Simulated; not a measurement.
A set of 12 reactions (redistribution), with CCSD(T)/CBS values in kJ/mol:

```tsv
reaction	ΔE
`B[SiH](F)F` + `OBCCCl` → `B[Si](O)(F)F` + `BCCCl`	20.3
`BN[SiH2]C` + `CN(C)BN` → `BN[SiH](C)C` + `CNBN`	-71.1
`BN([SiH3])[SiH3]` + `BNC(C)O` → `OBN([SiH3])[SiH3]` + `BNCC`	-180.9
`[F][Zn][BH][SiH3]` + `BN(C)C` → `CN(C)B[SiH3]` + `[BH2][Zn][F]`	9.1
`[OH][Ga]([SH])[SiH2]F` + `[Cl][AlH][Cl]` → `F[SiH2][AlH][Cl]` + `[OH][Ga]([SH])[Cl]`	67.7
`Cl[SiH2]C[SiH2]Cl` + `BCBN` → `BC[SiH2]Cl` + `NBC[SiH2]Cl`	-8.1
`COBC=O` + `[CH3][InH2]` → `BC=O` + `C[O][InH][CH3]`	108.2
`[Cl][Ga]([Cl])[Br]` + `C#[C][Ga]([F])[F]` → `C#[C][Ga]([Cl])[Cl]` + `[F][Ga]([F])[Br]`	5.8
`FB(F)S` + `CO[C]1=[CH][GeH2]1` → `COB(F)S` + `F[C]1=[CH][GeH2]1`	49.3
`C[CH2][GaH][SeH]` + `[ZnH2]` → `[GaH2][SeH]` + `C[CH2][ZnH]`	19.2
`BN[SiH2]C` + `[F][Al]([F])[SiH3]` → `C[SiH2][Al]([F])[F]` + `BN[SiH3]`	9.7
`CC(=O)OBCl` + `C[CH2][Ge][OH]` → `CB(Cl)OC(C)=O` + `[CH3][Ge][OH]`	-60.1
```

Calculated with an electronic-structure code (gas phase, PBE0-D4/def2-TZVP geometries, no zero-point term in ΔE). CCSD(T)/CBS is the MP2 limit (def2-TZVPP, def2-QZVPP) plus CCSD(T) − MP2 in def2-TZVPP, frozen cores. This one scheme is used for every species. DFT in def2-TZVPP. B3LYP here is the variant with VWN-RPA as its local correlation; programs differ in this. def2 core potentials past Kr. For Br, Ga, Ge, In, Se outer-core shells are correlated without core-valence functions, which leaves a few kJ/mol of doubt a bond. Scalar relativity is left out up to krypton. One conformer a species, not always the lowest.

**Question.** Give the mean, mean absolute and largest difference (level minus CCSD(T)/CBS, kJ/mol) for: r2SCAN-D4, B3LYP-D4, ωB97X-V, ωB97M-V, PBE, r2SCAN, PBE0, B3LYP, MP2/def2-TZVPP, SCS-MP2/def2-TZVPP, CCSD/def2-TZVPP, MP2/def2-QZVPP, SCS-MP2/def2-QZVPP, HF/CBS(def2). (An estimate is asked.)

**Answer.** The program gave:
| level | mean | mean absolute | largest |
| --- | --- | --- | --- |
| r2SCAN-D4 | -1.3 | 2.2 | -6.9 |
| B3LYP-D4 | 0.2 | 1.7 | 6.6 |
| ωB97X-V | 0.0 | 2.8 | 8.9 |
| ωB97M-V | 0.2 | 2.6 | 12.8 |
| PBE | -0.3 | 3.6 | 12.2 |
| r2SCAN | -1.3 | 2.3 | -6.5 |
| PBE0 | 0.1 | 3.3 | 10.7 |
| B3LYP | 0.1 | 3.2 | 9.1 |
| MP2/def2-TZVPP | -0.1 | 1.7 | 7.1 |
| SCS-MP2/def2-TZVPP | 0.4 | 2.1 | 5.5 |
| CCSD/def2-TZVPP | 0.7 | 2.1 | 13.9 |
| MP2/def2-QZVPP | -0.6 | 2.0 | 6.4 |
| SCS-MP2/def2-QZVPP | -0.1 | 1.4 | -2.6 |
| HF/CBS(def2) | 0.8 | 6.3 | 33.3 |

The largest T1 diagnostic in the set is 0.021, for `BC=O` (customary mark 0.02).

CCSD(T)/CBS is a level of theory with its own doubt, and the functionals carry their triple-zeta basis error, so these figures describe this set and don't rank the functionals.

Wall-clock times of runs on species here (3 to 15 atoms): PBE0-D4/def2-TZVPP single point (47 runs), 0.75 to 13 s each on 2 to 4 threads, plus one NVIDIA H100 GPU for one of the runs; wB97X-V/def2-TZVPP single point (47 runs), 1.9 to 22 s each on 2 to 4 threads, plus one NVIDIA H100 GPU for one of the runs; MP2/def2-QZVPP single point (37 runs), 3.2 to 55 s each on 2 to 4 threads, plus one NVIDIA H100 GPU for 2 of the runs; PBE0-D4/def2-TZVP vibrational analysis (36 runs), 9 s to 5 min each on 2 to 4 threads, plus one NVIDIA H100 GPU for one of the runs. They ran on various AMD EPYC, Arm Neoverse and Intel Xeon processors (where recorded). Some hosts and some GPUs were shared with other jobs. The program was a development build.
